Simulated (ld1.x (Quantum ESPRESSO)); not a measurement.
# gold (Au): excitation energies, all-electron against ultrasoft

ld1.x (Quantum ESPRESSO) 7.5 input, shortened:

```
&input
   title='Au', zed=79., rel=1, dft='PBE', iswitch=3,
   config='[Xe] 4f14 5d9 6s0 6p0'
 /
 &inputp
   pseudotype=3, tm=.true., lloc=-2, rcloc=1.35,
   nlcc=.true.,
   which_augfun='PSQ', rmatch_augfun=0.85
 /
6
5S  1  0   2.00   0.00  1.20  1.50  0.0
6S  2  0   0.00   0.00  1.20  1.50  0.0
5P  2  1   6.00   0.00  1.40  1.50  0.0
6P  3  1   0.00   0.00  1.40  1.50  0.0
5D  3  2   9.00   0.00  1.15  1.55  0.0
5D  3  2   0.00  -1.00  1.15  1.55  0.0
 &test
   configts(1)='5s2 5p6 5d9 6s0 6p0'
 /
```

Energies are relative to the spin-unpolarised reference configuration 5s2 5p6 5d9 6s0 6p0; without spin polarisation the order of configurations can differ from experiment. The frozen-core shift is the all-electron ΔE with the core orbitals held at their reference shape minus the fully relaxed ΔE.

Its overlap operator is not positive definite in a basis up to 400 Ry (lowest eigenvalue s -88.03), so the file is unfit for use: the generalised eigenproblem breaks down once the basis is large enough, and its test numbers describe a broken file.

```
valence configuration  charge  ΔE all-electron (eV)  error AE − PS (meV)  frozen-core shift (meV)
 5s2 5p6 5d10 6s1 6p0       0               -30.617                 +1.4                     -2.8
 5s2 5p6 5d10 6s0 6p0      +1               -21.208                 +2.5                     +1.5
  5s2 5p6 5d8 6s0 6p0      +3                33.877                 -9.8                     +4.9
 5s2 5p5 5d10 6s1 6p0      +1                35.489                  -85                      +76
  5s2 5p6 5d7 6s0 6p0      +4                81.589                  -36                      +25
  5s2 5p6 5d9 6s2 6p0       0               -28.924                 +5.6                     -9.7
 5s1 5p6 5d10 6s1 6p0      +1                84.614                 -144                     +123
```

Levels in the configuration 5s2 5p6 5d8 6s0 6p0:

```json
{"level": "5s", "all-electron (eV)": "-144.655", "pseudo (eV)": "-144.673"}
{"level": "5p", "all-electron (eV)": "-95.680", "pseudo (eV)": "-95.696"}
{"level": "5d", "all-electron (eV)": "-40.628", "pseudo (eV)": "-40.634"}
```

A variational frozen-core shift is positive and of second order in the change. This column holds negative values, so the frozen-core run of ld1.x carries numerical noise or an error of first order here, and the column gives no more than the rough size of the effect.

The ghost test of this file was not conclusive.

Timing: the calculation behind this needed 2.8 s of wall time on one thread (processor not recorded).
